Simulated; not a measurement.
Exchange energies: the exact (Fock) value of the Kohn-Sham orbitals and density-functional approximations, as 100 (|E| - |E exact|)/|E exact|, negative where the magnitude is too small. Species: Lr3+ [Rn] 5f14; K [Ar] 4s1; Kr [Kr]. Calculated with a radial shooting solver on a logarithmic mesh with Libxc functionals: non-relativistic Kohn-Sham, exchange-only LDA, spin-polarised, spherical densities, point nucleus. Every spin shell is full or empty, so the densities are truly spherical. Functionals are evaluated on that one density, not self-consistently.

functional           Lr3+         K        Kr
exact (hartree)  -519.140  -32.5582  -93.6237
LDA                 -3.36     -7.47     -5.50
PBE                 -0.30     -0.51     -0.39
PBEsol              -1.59     -3.30     -2.49
revPBE              -0.23     -0.16     -0.20
WC                  -0.53     -1.45     -0.94
SOGGA               -1.60     -3.34     -2.51
B86b                +0.01     +0.09     +0.09
G96                 +0.51     +0.12     +0.36
APBE                +0.22     +0.58     +0.45
revTPSS             -0.86     -0.53     -0.78
TASK                -1.61     -2.98     -2.40
MVS                 +0.05     -0.18     +0.07

Timing: 3 timed runs behind this took 0.14 to 0.33 s of wall time each, on one thread (processor not recorded).
